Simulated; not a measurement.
Species: Cf40+. Configuration: [Kr] 4d10 4f12 (the NIST ground configuration). Calculated with a radial shooting solver on a logarithmic mesh with Libxc functionals: Dirac Kohn-Sham, relativistic LDA (MacDonald-Vosko exchange, VWN5 correlation), spin-unpolarised, spherical densities, finite nucleus; open shells fill j = l - 1/2 first; Fermi nuclear charge, rms radius 5.84 fm (estimated from 0.836 A^(1/3) + 0.57 fm).

Spin-orbit splittings of the eigenvalues, e(l+1/2) - e(l-1/2), with zeta = 2 splitting/(2l+1) and mean radii in bohr:

shell  occ.  splitting (eV)  zeta (eV)  <r> j=l-1/2  <r> j=l+1/2
2p        6            5183       3455      0.04122      0.05222
3p        6            1223      815.1       0.1251       0.1446
3d       10           241.1      96.43       0.1241       0.1297
4p        6           346.3      230.8       0.2809       0.3157
4d       10           64.63      25.85       0.3068       0.3164
4f       12           18.77      5.362       0.2936       0.2979
5p        0           124.6      83.07       0.5323       0.5797

Cost: the run behind this needed 0.12 s of wall time on one thread (processor not recorded).
